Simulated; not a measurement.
Input (HSE06/def2-TZVPD):

Input:
```yaml
crystal:
  periodic: [false, false, false]
  atoms:
    - {symbol: Zn, position_ang: [-0.34635109, -0.19918104, -0.27335905]}
    - {symbol: C, position_ang: [1.09346963, 0.62883710, 0.86302549]}
    - {symbol: H, position_ang: [1.56320467, -0.22494741, 1.34319911]}
    - {symbol: H, position_ang: [0.54464400, 1.28148225, 1.53608599]}
    - {symbol: H, position_ang: [1.72186619, 1.14587364, 0.14333342]}
basis:
  gaussian:
    orbitals: def2-TZVPD
hamiltonian:
  xc: {name: HSE06}
total_charge: 1
output: {forces: true}
```

Output:

```
WARN dft: RAYON_NUM_THREADS=1 ignored (pool sized by the plan → 1); use --threads N
Functional definition: HSE06
integrals: 0.04 GiB planned
864 factors; their error is unknown
integrals: 0.08 GiB planned
96 factors; integrals over basis functions are off by at most 5.8e-5 eV
mean field: 0.40 GiB planned
mean field evaluation 1: about -49467.8084 eV, gradient 9.5e1 eV
mean field evaluation 2: about -49365.6136 eV, gradient 1.8e2 eV
mean field evaluation 4: about -49489.1760 eV, gradient 1.6e1 eV
mean field evaluation 8: about -49489.3842 eV, gradient 1.6e-2 eV
mean field evaluation 16: about -49489.4714 eV, gradient 9.4e-6 eV
mean field -49489.47140721 eV, -1818.7045290465 hartree, gradient 9.5e-6 eV, S^2 0.000000; 0 other end points of the search recorded, 0 dependent functions left out
the calculation of the forces begins
reference -49489.47144587 eV, -1818.7045304672 hartree; 19, 19 occupied and 96, 96 virtual orbitals, 864 factors
Total energy: -49489.47144587 eV, -1818.7045304672 hartree
Atom 0 at    -0.346351    -0.199181    -0.273359 Å, force     0.227941     0.131082     0.179904 eV/Å
Atom 1 at     1.093470     0.628837     0.863025 Å, force    -0.313635    -0.180379    -0.247537 eV/Å
Atom 2 at     1.563205    -0.224947     1.343199 Å, force     0.042880    -0.031485     0.039310 eV/Å
Atom 3 at     0.544644     1.281482     1.536086 Å, force    -0.008003     0.043778     0.048956 eV/Å
Atom 4 at     1.721866     1.145874     0.143333 Å, force     0.050817     0.037003    -0.020633 eV/Å
Dipole moment:    -0.164422    -0.094557    -0.129770 e Å
```
